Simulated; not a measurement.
Consider the redistribution: `[CH3][Al]([F])[SH]` + `ClBC[O][GeH3]` → `[CH3][Al]([F])[O][GeH3]` + `SCBCl`.

Computed with an electronic-structure code on PBE0-D4/def2-TZVP structures; ΔE is electronic, products minus reactants. CCSD(T)/CBS adds triple-zeta CCSD(T) − MP2 to the extrapolated MP2 energy (def2 sets, frozen cores). Functionals use def2-TZVPP. B3LYP here is the variant with VWN-RPA as its local correlation; programs differ in this. For Ge outer-core shells are correlated without core-valence functions, which leaves a few kJ/mol of doubt a bond. Scalar relativity is left out up to krypton. One conformer a species, not always the lowest.

```
             level  ΔE (kJ/mol)  difference from CCSD(T)/CBS
           PBE0-D4        -78.4                         10.0
          B3LYP-D4        -85.2                          3.2
           ωB97X-V        -83.7                          4.7
           ωB97M-V        -85.5                          2.9
            B2PLYP        -90.7                         -2.3
            r2SCAN        -81.9                          6.5
              PBE0        -79.5                          8.9
             B3LYP        -87.0                          1.4
     HF/def2-TZVPP        -94.2                         -5.8
    MP2/def2-TZVPP        -94.8                         -6.4
   CCSD/def2-TZVPP        -90.5                         -2.1
CCSD(T)/def2-TZVPP        -88.5                         -0.1
     HF/def2-QZVPP        -96.3                         -7.9
    MP2/def2-QZVPP        -95.4                         -7.0
SCS-MP2/def2-QZVPP        -96.1                         -7.7
    CCSD/CBS(def2)        -90.3                         -1.9
       CCSD(T)/CBS        -88.4                            0
```

Largest T1 diagnostic among the species: 0.012.

From PBE to PBE0 (25 % exact exchange), in def2-TZVPP and without D4, ΔE moves by −4.6 kJ/mol.

CCSD(T)/CBS has its own doubt, a few kJ/mol and more with outer-core shells, so smaller differences from it don't rank the levels.

Wall times of runs on species here (8 to 11 atoms): PBE0-D4/def2-TZVPP single point (4 runs), 2.3 to 5 s each on 2 to 4 threads; B97M-V/def2-TZVPP single point (2 runs), 5.5 to 11 s each on 2 threads; wB97X-V/def2-TZVPP single point (4 runs), 6 to 13 s each on 2 to 4 threads; MP2/def2-QZVPP single point (4 runs), 14 to 33 s each on 2 to 4 threads; PBE0-D4/def2-TZVP relaxation (4 runs), 44 s to 2.4 min each on 2 to 4 threads; CCSD(T)/def2-TZVPP single point (4 runs), 39 s to 6 min each on 2 to 4 threads. They ran on various Arm Neoverse and Intel Xeon processors (where recorded). Some hosts were shared, and the program was a development build.
